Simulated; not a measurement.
CH8ClNSi2, SMILES `CN[SiH]([SiH3])Cl`. Charge 0, multiplicity 1.

```xyz
13

C    -1.4620   -0.2966    1.1749
N    -0.2189   -0.9890    0.9022
Si    1.1346   -0.2918    0.1417
Si    0.5389    0.7858   -1.8469
Cl    2.0920    1.1721    1.2803
H    -1.4745    0.1910    2.1562
H    -1.6227    0.4800    0.4235
H    -2.3107   -0.9833    1.1189
H    -0.0488   -1.7670    1.5211
H     2.1275   -1.3797   -0.0326
H     1.7600    1.3486   -2.4807
H    -0.1054   -0.1678   -2.7901
H    -0.4101    1.8976   -1.5685
```

Q: List the harmonic frequencies (cm⁻¹, unscaled) at PBE0-D4/def2-TZVP. (Best estimate.)

A: the program gave: 62, 93, 109, 121, 142, 240, 326, 404, 457, 506, 529, 541, 726, 782, 841, 887, 936, 936, 1106, 1144, 1159, 1410, 1461, 1483, 1516, 2214, 2223, 2230, 2234, 3023, 3085, 3116, 3614.

Q: Is this a minimum?

A: Yes, all 33 modes are real.

Q: Give the ideal-gas thermochemistry at 298.15 K and 1 bar (rigid rotor, harmonic oscillator; point group C1, symmetry number 1).

A: Zero-point energy 237.2 kJ/mol; H(298) − E = 263.4 kJ/mol; entropy 393.1 J/(mol·K), of which translation 169.1, rotation 119.4, vibration 104.6; G(298) − E = 146.2 kJ/mol. Modes under 100 cm⁻¹ are hindered rotations or soft bends, so the harmonic entropy is rough.

Q: And at 400, 500, 600, 800 and 1000 K?

A: 
```csv
T (K),H − E (kJ/mol),S (J/mol/K),G − E (kJ/mol)
400,278.3,436.1,103.9
500,295.3,473.7,58.4
600,314.0,507.9,9.3
800,355.9,568.0,-98.5
1000,402.3,619.6,-217.4
```

Q: Rotational constants (cm⁻¹)?

A: 0.07031, 0.06622, 0.04076.

Wall times of runs on this molecule (13 atoms): PBE0-D4/def2-TZVP relaxation, 32 s; PBE0-D4/def2-TZVP vibrational analysis, 6.6 min. They ran on 4 threads of Intel Xeon Platinum 8581C (where recorded). Some hosts were shared, so the times are rough. The program was a development build.
